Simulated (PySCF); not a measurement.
Zero-point energy (kcal/mol) of eight silicon and germanium compounds: PBE-D3(BJ) beside PBE0-D3(BJ), computed with PySCF for isolated molecules in the bases named; differences from unrounded values. The eight are the first of their class met in an unordered collection, after screening for sound electronic states; none was chosen by its value. Each level has its own optimised geometry.

```
molecule                                                               basis  PBE0-D3(BJ)  PBE-D3(BJ)  difference
------------------------------------------------------------------  --------  -----------  ----------  ----------
As₂FH₅Si, SMILES F[SiH]([AsH2])[AsH2]                               def2-SVP        27.65       26.52       -1.12
H10N2Si3, SMILES N[SiH2]N[SiH2][SiH3]                               def2-SVP        64.01       61.91       -2.10
(methylsilylamino)silylmethane (C₂H₁₁NSi₂), SMILES C[SiH2]N[SiH2]C  def2-SVP        77.88  (withheld)  (withheld)
Se(OH)(OSiH3) (H4O2SeSi), SMILES [Se](O)O[SiH3]                     def2-SVP        27.46       26.33       -1.13
Si(CF3)(H)2(OH) (CH₃F₃OSi), SMILES O[SiH2]C(F)(F)F                  def2-SVP        28.89       27.66       -1.24
Ge(Me)(NH2)3 (CH9GeN3), SMILES [NH2][Ge]([NH2])([CH3])[NH2]         def2-SVP        71.53       69.24       -2.28
C3H8GeSi, SMILES CC1=[CH][GeH2][SiH2]1                              def2-SVP        57.95  (withheld)  (withheld)
C3H8N2Si, SMILES N[C@@H]1CN=C1[SiH3]                                def2-SVP        67.69  (withheld)  (withheld)
```

**Question.** Complete the blanks. (An estimate is asked for; the answer gives what the named calculation found.)

**Answer.** 
- C3H8GeSi, SMILES CC1=[CH][GeH2][SiH2]1, PBE-D3(BJ): 55.88
- C3H8GeSi, SMILES CC1=[CH][GeH2][SiH2]1, difference: -2.06
- (methylsilylamino)silylmethane (C₂H₁₁NSi₂), SMILES C[SiH2]N[SiH2]C, PBE-D3(BJ): 75.46
- (methylsilylamino)silylmethane (C₂H₁₁NSi₂), SMILES C[SiH2]N[SiH2]C, difference: -2.43
- C3H8N2Si, SMILES N[C@@H]1CN=C1[SiH3], PBE-D3(BJ): 65.13
- C3H8N2Si, SMILES N[C@@H]1CN=C1[SiH3], difference: -2.56

PBE-D3(BJ) lies below PBE0-D3(BJ) in 8 and above it in 0 of the eight; the mean signed difference is -1.87 and the largest -2.56 kcal/mol.
